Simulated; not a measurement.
Question: All-electron atom: the bohrium ion Bh3+ in [Rn] 5f14 6d4. Method: Dirac Kohn-Sham, PBE, spin-unpolarised, spherical densities, finite nucleus; open shells fill j = l - 1/2 first; Fermi nuclear charge, rms radius 5.97 fm (estimated from 0.836 A^(1/3) + 0.57 fm); computed with a radial shooting solver on a logarithmic mesh with Libxc functionals. Some entries of the table are withheld. Estimate them.

orbital  occ.  eigenvalue (Ry)  r(max) (bohr)
1s1/2       2        -12441.45       0.005945
2s1/2       2        -2474.011        0.03779
2p1/2       2        -2404.911        0.02538
2p3/2       4        -1788.224        0.03652
3s1/2       2        -655.1878         0.1081
3p1/2       2        -621.9570        0.09875
3p3/2       4        -474.4357         0.1204
3d3/2       4        -422.3245        0.09142
3d5/2       6        -395.6958        0.09685
4s1/2       2        -183.1858         0.2393
4p1/2       2        -167.2142         0.2338
4p3/2       4        -125.9785         0.2739
4d3/2       4        -100.9976         0.2601
4d5/2       6        -94.02471         0.2707
4f5/2       6        -61.15096         0.2230
4f7/2       8        -59.14104         0.2275
5s1/2       2        -46.39356         0.4805
5p1/2       2        -39.46922         0.4868
5p3/2       4        -28.13888         0.5641
5d3/2       4        -18.03393         0.5883
5d5/2       6        -16.39235         0.6112
6s1/2       2         -9.13861            (1)
6p1/2       2         -6.85146          1.040
5f5/2       6         -4.82051         0.6804
6p3/2       4         -4.80698          1.245
5f7/2       8         -4.52003         0.6945
6d3/2       4         -2.31489          1.560
7s1/2       0         -2.25733            (2)
6d5/2       0         -2.16059          1.647
7p1/2       0         -1.73805          2.595
7p3/2       0         -1.44356          3.106

Answer: 
(1) 6s1/2 r(max) (bohr): 0.9784
(2) 7s1/2 r(max) (bohr): 2.268

Run time: the run behind this took 0.24 s (wall time) on one thread (processor not recorded).
